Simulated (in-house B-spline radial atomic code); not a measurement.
Configurations of the actinium ion Ac⁴⁺, with energies counted from [Xe] 4f14 5d10 6s2 (6p1/2)2 (6p3/2)3. All numbers are computed (Dirac-Hartree-Fock, average of each configuration as written; Fermi nucleus of rms radius 5.66974 fm) with an all-electron radial atomic-structure program (B-spline basis), not measured. Energies include first-order Breit, QED and recoil terms.

Occupations are held fixed; configurations that lie above the ionisation limit could autoionise.

| configuration | E - E(ref) (eV) | highest orbital | its <r> (bohr) |
| --- | --- | --- | --- |
| [Xe] 4f14 5d10 6s2 (6p1/2)1 (6p3/2)4 | 7.4443 | 6p3/2 | 1.929 |
| [Xe] 4f14 5d10 (5f5/2)1 6s1 (6p1/2)2 (6p3/2)3 | 44.561 | 5f5/2 | 1.56 |
| [Xe] 4f14 5d10 6s2 (6p1/2)2 (6p3/2)2 (8f7/2)1 | 46.627 | 8f7/2 | 10.93 |
| [Xe] 4f14 (5d3/2)4 (5d5/2)5 6s2 (6p1/2)2 (6p3/2)3 (6g7/2)1 | 111.96 | 6g7/2 | 8.505 |
| [Kr] 4d10 4f14 5s2 (5p1/2)2 (5p3/2)3 5d10 6s2 (6p1/2)1 (6p3/2)4 (7g7/2)1 | 220.89 | 7g7/2 | 12.31 |
| [Xe] (4f5/2)5 (4f7/2)8 5d10 6s2 (6p1/2)1 (6p3/2)4 7s1 | 336.26 | 7s1/2 | 3.207 |

Task: Order these further configurations by energy, lowest first.
A. [Kr] 4d10 4f14 5s2 (5p1/2)1 (5p3/2)4 5d10 6s2 (6p1/2)2 (6p3/2)3 (6d3/2)1
B. [Kr] 4d10 4f14 5s2 (5p1/2)2 (5p3/2)3 5d10 6s2 (6p1/2)1 (6p3/2)4 (9g9/2)1
C. [Xe] 4f14 5d10 6s1 (6p1/2)2 (6p3/2)3 (6g9/2)1
D. [Xe] 4f14 5d10 6s2 (6p1/2)1 (6p3/2)3 (9g7/2)1
E. [Xe] 4f14 (5d3/2)4 (5d5/2)5 (5f5/2)1 6s2 (6p1/2)2 (6p3/2)3

Result: D (58.471 eV), C (72.012 eV), E (82.436 eV), B (223.68 eV), A (225.83 eV).

Task: How far above the reference does [Xe] 4f14 5d10 6s2 (6p1/2)1 (6p3/2)3 10s1 lie?

Result: 54.212 eV; its least bound orbital is 10s1/2 with <r> = 12.04 bohr.

Cost: 13 timed runs behind this took 1.4 to 3.7 s of wall time each (median 1.7 s), on one thread (processor not recorded).
